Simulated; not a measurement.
Consider the cleavage of the B–Si bond: `CB[SiH](O)[SiH3]` + `NCS` → `CBSCN` + `O[SiH2][SiH3]`.

Isolated molecules relaxed with PBE0-D4/def2-TZVP; ΔE leaves out vibrations. CCSD(T)/CBS is the MP2 limit (def2-TZVPP, def2-QZVPP) plus CCSD(T) − MP2 in def2-TZVPP, frozen cores. Functionals use def2-TZVPP. B3LYP here is the variant with VWN-RPA as its local correlation; programs differ in this. Each species was taken in one conformer, which may not be the lowest.

```csv
level,ΔE (kJ/mol)
B3LYP-D4,-134.4
PBE,-133.9
PBE0,-133.3
MP2/CBS(def2),-142.8
```

(1) What does CCSD(T)/CBS give? (An estimate is asked.)

Largest T1 diagnostic among the species: 0.013.

Results:

(1) Computed: -134.2 kJ/mol. The listed levels differ from it by -0.2, 0.3, 0.9, -8.6 kJ/mol.

CCSD(T)/CBS has its own doubt, a few kJ/mol and more with outer-core shells, so smaller differences from it don't rank the levels.

Wall-clock times of runs on species here: CCSD(T)/def2-TZVPP single point (4 runs), 2.4 s to 13 min each. They ran on 2 to 4 threads of AMD EPYC 7R13 or Arm Neoverse V2, plus one NVIDIA H100 GPU for one of the runs. Shared hosts and GPUs; development build.
